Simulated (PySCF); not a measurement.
## Polarisability and C₆ of Ra (radium, neutral)

[Rn] 7s2, closed-shell 1S. Computed with PySCF 2.14 in aug-cc-pVDZ-X2C (9s8p6d1f, 70 functions), with the spin-free X2C one-electron Hamiltonian (Gaussian nucleus). Coupled (time-dependent) response in atomic units; α is the mean over directions. A double-zeta set is small for polarisabilities.

| method | mean α (bohr³) | C₆ (like pair) | S(−4) |
| --- | --- | --- | --- |
| UHF | 297.6 | 6377 | 36450 |
| PBE | 239.7 | 4693 | 23510 |
| PBE0 | 251.1 | 5024 | 25560 |
| PBEsol | 232.6 | 4508 | 21980 |

S(−4) is the Cauchy moment in α(ω) = α(0) + S(−4) ω² + …

Reference α: 246 ± 4 bohr³ (recommended; Schwerdtfeger and Nagle, table of static dipole polarizabilities (2023 update)).

Hartree-Fock lies above the reference because it lacks correlation, which contracts the outer shell.

α(iu) at PBEsol:

```tsv
u (hartree)	α(iu) (bohr³)
0	232.6
0.0500	188.8
0.100	123.4
0.200	57.23
0.300	33.99
0.500	17.74
0.750	10.38
1.00	6.828
1.50	3.534
2.00	2.125
3.00	0.9978
5.00	0.3712
```

Spin-orbit coupling, which splits the p, d and f shells strongly at this Z, is absent.
